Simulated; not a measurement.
Reactions of `C[N]([GeH3])[Si](C)(C)C`.

Gas-phase electronic energies from the program, PBE0-D4/def2-TZVP geometries. CCSD(T)/CBS is the MP2 limit (def2-TZVPP, def2-QZVPP) plus CCSD(T) − MP2 in def2-TZVPP, frozen cores. This one scheme is used for every species, atoms too. For atomizations the MP2-based limit and the directly extrapolated one differ by several kJ/mol either way, and by 10 to 25 for some Ge, Se and Sn compounds, so smaller differences from it don't rank the levels. DFT in def2-TZVPP. No spin–orbit coupling; open shells (•) take unrestricted orbitals. Spin–orbit coupling would lower the free atoms: a little for C, Si; clearly for Ge. Bonds to Ge, Se, Ti are less sure, by a few kJ/mol each and by 10 to 20 or more in all where they break to atoms, as the def2 sets lack core-valence functions. Scalar relativity is left out up to krypton. One conformer a species, not always the lowest.

```tsv
reaction	MP2/CBS(def2) (eV)	ωB97M-V (eV)	CCSD(T)/CBS(def2) (eV)
`C[N]([GeH3])[Si](C)(C)C` + `Cl[Si](Cl)(Cl)[SeH]` → `C[Si](C)(C)[Se][Si](Cl)(Cl)Cl` + `C[NH][GeH3]`	-0.34	-0.25	-0.27
`C[N]([GeH3])[Si](C)(C)C` + `[OH][Ti]([F])([F])[F]` → `C[Si](C)(C)[O][Ti]([F])([F])[F]` + `C[NH][GeH3]`	-0.77	-0.77	-0.80
`C[N]([GeH3])[Si](C)(C)C` → 4 C• + Ge• + 15 H• + N• + Si•	82.99	82.71	82.67
`C[N]([GeH3])[Si](C)(C)C` + NH₃ → `C[Si](C)(C)N` + `C[NH][GeH3]`	0.18	0.12	0.15
```

Largest T1 diagnostic: 0.023, for `[OH][Ti]([F])([F])[F]`.

Wall times of runs on species here (4 to 22 atoms): PBE0-D4/def2-TZVPP single point (8 runs), 0.46 to 16 s each on 2 to 8 threads, plus one NVIDIA H100 GPU for 3 of the runs; PBE0-D4/def2-TZVP vibrational analysis (5 runs), 7.5 s to 2.8 min each on 2 to 8 threads. They ran on various AMD EPYC, Arm Neoverse and Intel Xeon processors (where recorded). Some hosts and some GPUs were shared, so the times are rough. The program was a development build.
